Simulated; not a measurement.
The numbers below are computed, except where a source is named.
All-electron atom: neutral cerium in [Xe] 4f1 5d1 6s2. Code: a radial shooting solver on a logarithmic mesh with Libxc functionals. Model: Dirac Kohn-Sham, PBEsol, spin-unpolarised, spherical densities, finite nucleus; open shells fill j = l - 1/2 first; Fermi nuclear charge, rms radius 4.8771 fm.

Normalised radial functions P(r) = r R(r) (large component), r in bohr:

```
   r/bohr * 5s1/2, o 5p3/2, + 6s1/2 (the largest magnitude, 0.965, reaches the edge; | marks zero, & curves that meet)
 0.001178                             &*
 0.001609                             &*
  0.00218                             o+*
 0.002979                             o+*
 0.004037                             o+ *
 0.005515                             o+ *
 0.007475                             |&  *
  0.01021                             |&  *
  0.01384                             |&  *
  0.01876                             |+o*
  0.02562                             +* o
  0.03473                            *+    o
  0.04744                        *   +|     o
   0.0643                      *    + |    o
  0.08784                       *   + |  o
    0.119                           o &
   0.1626                      o      | +    *
   0.2204                     o       |  +      *
   0.2987                           o |+*
   0.4081                  *       +  |       o
   0.5531               *         +   |            o
   0.7556                             *+  o
    1.024                 o           |     +            *
    1.399      o                      |     +                    *
    1.896       o                    +|                   *
     2.59                o +          |       *
    3.511              +         o    | *
    4.758               +            o*
      6.5                     +       &
    8.809                          +  &
    12.03                            +&
```

5s1/2: eigenvalue -40.485 eV, 4 radial nodes at r = 0.0303, 0.120, 0.316, 0.754 bohr, <r> = 1.52 bohr, 90 % of the charge inside 2.18 bohr. 5p3/2: eigenvalue -22.317 eV, 3 radial nodes at r = 0.109, 0.322, 0.817 bohr, <r> = 1.79 bohr, 90 % of the charge inside 2.61 bohr. 6s1/2: eigenvalue -3.753 eV, 5 radial nodes at r = 0.0303, 0.120, 0.314, 0.733, 1.82 bohr, <r> = 4.33 bohr, 90 % of the charge inside 6.34 bohr.

Run time: the calculation behind this took 0.21 s of wall time on one thread (processor not recorded).
